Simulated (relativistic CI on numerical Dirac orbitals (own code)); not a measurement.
**What each ingredient does to the levels of Rg⁸⁹⁺**

Base calculation: Dirac-Coulomb-Breit CI, KLI orbitals optimised for each configuration, model QED, unscaled Slater integrals.

CI space (outside the closed core [Ne]): 3s2 3p6 3d4, 3s2 3p5 3d5, 3s2 3p4 3d6, 3s 3p6 3d5, 3p6 3d6, 3s 3p5 3d6, 3s2 3p6 3d3 4s, 3s2 3p6 3d3 4p, 3s2 3p4 3d5 4s, 3s2 3p6 3d3 4d, 3s2 3p5 3d4 4s, 3s2 3p6 3d3 4f, 3s2 3p4 3d5 4p, 3s2 3p6 3d2 4s2, 3s2 3p5 3d4 4p, 3s2 3p6 3d2 4s 4p, 3s2 3p6 3d2 4s 4d, 3s2 3p6 3d3 5s, 3s2 3p6 3d2 4p2, 3s2 3p5 3d3 4s2, 3s 3p6 3d4 4s, 3s2 3p6 3d3 5p, 3s2 3p6 3d2 4p 4d, 3s2 3p5 3d3 4s 4p, 3s2 3p6 3d3 5d, 3s2 3p6 3d3 5g, 3p6 3d5 4s. Levels of other configurations are missing.

Variants: (1) only the first 3 configurations. Shifts of the energy above 3s2 3p6 3d4 3P_0, in eV, for the lowest level and the first level of each name with at least 55 % of one term (blank where a level changes its place among those of its configuration and J or its character, or is not in the variant):

```csv
Level,Base,Δ(1)
3s2 3p6 3d4 3P_0,0.00,0.00
3s2 3p6 3d4 5D_2,950.15,-0.71
3s2 3p6 3d4 5D_0,952.75,-0.51
3s2 3p6 3d4 3H_5,960.44,-0.82
3s2 3p6 3d4 1I_6,962.56,-0.95
3s2 3p6 3d4 3F_4,1013.38,-0.47
3s2 3p6 3d4 1S_0,1073.21,-0.09
3s2 3p6 3d4 3H_6,1446.73,-1.13
3s2 3p6 3d4 3G_5,1448.48,-0.90
3s2 3p6 3d4 3P_1,1497.66,-0.51
3s2 3p5 3d5 3P°_0,1545.83,-0.24
```

At this charge energies of transitions that change n are usually good to better than 1 %, and those within a shell (Δn = 0) to a few per cent.

Ionisation energy from the two ground configurations alone: base 13806 eV.

LS names give the leading component of a level, which can be under half, so a name can repeat, a term be missing and a line seem to break the LS rules.

Timing: of two timed runs behind this, the shorter took 0.45 s of wall time and the longer 13 s, on one thread (processor not recorded).
